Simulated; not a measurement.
The numbers below are computed, except where a source is named.
Pd IV, 43 electrons, occupied as [Kr] 4d7.

Level of theory: Dirac Kohn-Sham, LDA (Slater exchange, Perdew-Zunger correlation), spin-unpolarised, spherical densities, finite nucleus; open shells fill j = l - 1/2 first; Fermi nuclear charge, rms radius 4.5318 fm (a radial shooting solver on a logarithmic mesh with Libxc functionals).

Energy parts (eV):
| part | energy |
|---|---|
| total | -137137.662 |
| kinetic | 143202.902 |
| electron-nucleus | -330803.420 |
| Hartree | 54218.696 |
| exchange-correlation | -3755.840 |

Orbitals (lengths in bohr, moments of r in powers of bohr; <r^-3> diverges for s and p1/2; r(max) is where P^2 peaks):
orbital  occ.  eigenvalue (eV)   r(max)  <r^-3>
1s1/2       2        -24162.47  0.02068       -
2s1/2       2        -3563.560   0.1171       -
2p1/2       2        -3310.565  0.09052       -
2p3/2       4        -3151.420  0.09469    3248
3s1/2       2        -676.0551   0.3424       -
3p1/2       2        -576.0852   0.3286       -
3p3/2       4        -548.3293   0.3385   575.5
3d3/2       4        -370.6113   0.2802   87.75
3d5/2       6        -365.0695   0.2831   82.82
4s1/2       2        -125.9387   0.8482       -
4p1/2       2         -94.6180   0.8875       -
4p3/2       4         -89.9633   0.9122   96.54
4d3/2       4         -42.1393    1.053   9.419
4d5/2       3         -41.5591    1.063   8.817
5s1/2       0         -30.8624    2.144       -
5p1/2       0         -23.7207    2.433       -
5p3/2       0         -23.0942    2.495   13.14

The highest occupied level is 4d5/2 at -41.559 eV. For comparison, the ionisation energy in NIST's Atomic Spectra Database is 46 eV (theoretical). In exact Kohn-Sham theory the highest level is minus the ionisation energy, but local and semilocal functionals leave it too shallow, through self-interaction and a potential that decays too fast; potentials with the right tail come closer. Summed over all electrons, <r^2> = 26.29 bohr^2, which gives a Langevin (diamagnetic) susceptibility term of -20.8 x 10^-6 cm^3/mol. The density falls to 0.001 e/bohr^3 at r = 3.13 bohr.

Beside tabulated values, note that spin-unpolarised runs miss the spin-polarisation part of the exchange energy of open shells.

Time and hardware: the calculation behind this needed 0.12 s on one thread (processor not recorded).
